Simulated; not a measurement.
Ideal-gas functions of `C[O][Zn]` radical at 298.15 K and 1 bar, from a frequency run at PBE0-D4/def2-TZVP.

Molar mass 96.42 g/mol, point group Cs (symmetry number 1), electronic degeneracy 2, moments of inertia 9.178, 126.136, 132.137 u Å². Harmonic wavenumbers (cm⁻¹, unscaled): 91, 184, 502, 1117, 1170, 1172, 1469, 1485, 1493, 2973, 3023, 3045.

Use S(trans) = R[1.5 ln M + 2.5 ln T − 1.1517]; rotational temperatures θ = 24.2544 K / I; S(rot) = R[ln(√π/σ · √(T³/θAθBθC)) + 1.5]; for each mode x = 1.438777 ν̃/T, S = R[x/(eˣ − 1) − ln(1 − e⁻ˣ)] and H = RT x/(eˣ − 1); 1 cm⁻¹ = 0.0119627 kJ/mol; R = 8.31446 J/(mol·K).

Problem. By hand: the entropy, in J/(mol·K).

Solution. Translation 165.8. Rotation: θ = 2.6427, 0.1923, 0.1836 K, giving 98.1. Vibration, mode by mode: 15.22, 9.57, 2.73, 0.24, 0.20, 0.19, 0.06, 0.05, 0.05, 0.00, 0.00, 0.00, in all 28.3. Electronic 5.8. Sum 298.0 J/(mol·K).

Problem. By hand: H − E and G − E in kJ/mol, counted from the electronic energy.

Solution. Zero-point energy ½ × 17724 × 0.0119627 = 106.0; thermal vibration 4.3; translation, rotation and pV give 4 RT = 9.9. H − E = 120.2 kJ/mol, and G − E = 120.2 − 298.15 × 298.0/1000 = 31.4 kJ/mol.

Vibration gives 9 % of the entropy, 15.2 J/(mol·K) of it from the mode under 150 cm⁻¹: soft modes count most, and the harmonic formula is weakest for them.

Wall-clock times of runs on this molecule (6 atoms): PBE0-D4/def2-TZVP relaxation, 7.5 s; PBE0-D4/def2-TZVP vibrational analysis, 24 s. They ran on 4 threads of Intel Xeon 6975P-C. The hosts were shared, and the program was a development build.
